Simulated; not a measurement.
Reactions of Cl2H3NSi (`N[SiH](Cl)Cl`).

Calculated with an electronic-structure code (gas phase, PBE0-D4/def2-TZVP geometries, no zero-point term in ΔE). CCSD(T)/CBS is the MP2 limit (def2-TZVPP, def2-QZVPP) plus CCSD(T) − MP2 in def2-TZVPP, frozen cores. This one scheme is used for every species, atoms too. No spin–orbit coupling; open shells (•) take unrestricted orbitals. Spin–orbit coupling would lower the free atoms: a little for Cl, F. Each species was taken in one conformer, which may not be the lowest.

| reaction | CCSD/CBS(def2) (kJ/mol) | CCSD(T)/CBS(def2) (kJ/mol) |
| --- | --- | --- |
| `N[SiH](Cl)Cl` + `[CH3]`• → `[NH][SiH](Cl)Cl`• + CH₄ | 35 | 35 |
| `N[SiH](Cl)Cl` + H₂S → `N[SiH](S)Cl` + HCl | 38 | 36 |
| `N[SiH](Cl)Cl` + `[SiH3]C1=NCO1` → `N[SiH]([SiH3])Cl` + `ClC1=NCO1` | 157 | 153 |
| `N[SiH](Cl)Cl` + `N[SiH3]` → `N[SiH](Cl)N[SiH3]` + HCl | 19 | 19 |
| `N[SiH](Cl)Cl` + Cl• → `N[Si](Cl)Cl`• + HCl | -33 | -40 |
| `N[SiH](Cl)Cl` + `N[SiH2]F` → `N[Si@H](Cl)[Si@@H](N)F` + HCl | 115 | 113 |
| `N[SiH](Cl)Cl` + F• → `[NH][SiH](Cl)Cl`• + H–F | -85 | -89 |
| `N[SiH](Cl)Cl` + `[OH]`• → `N[Si](Cl)Cl`• + H₂O | -111 | -119 |
| `N[SiH](Cl)Cl` + `N[SiH](F)S` → `N[Si@H](F)S[Si@@H](N)Cl` + HCl | 37 | 34 |
| `N[SiH](Cl)Cl` + `N[SiH3]` → `[SiH3]N[SiH](Cl)Cl` + NH₃ | -12 | -14 |

Largest T1 diagnostic: 0.015, for `[SiH3]C1=NCO1`.

Wall-clock times of runs on species here (2 to 13 atoms): PBE0-D4/def2-TZVPP single point (22 runs), 0.15 to 12 s each on 2 to 4 threads, plus one NVIDIA H100 GPU for 2 of the runs; PBE0-D4/def2-TZVP vibrational analysis (18 runs), 0.8 s to 3.4 min each on 2 to 4 threads. They ran on various AMD EPYC and Arm Neoverse processors (where recorded). Some hosts and some GPUs were shared, so the times are rough. The program was a development build.
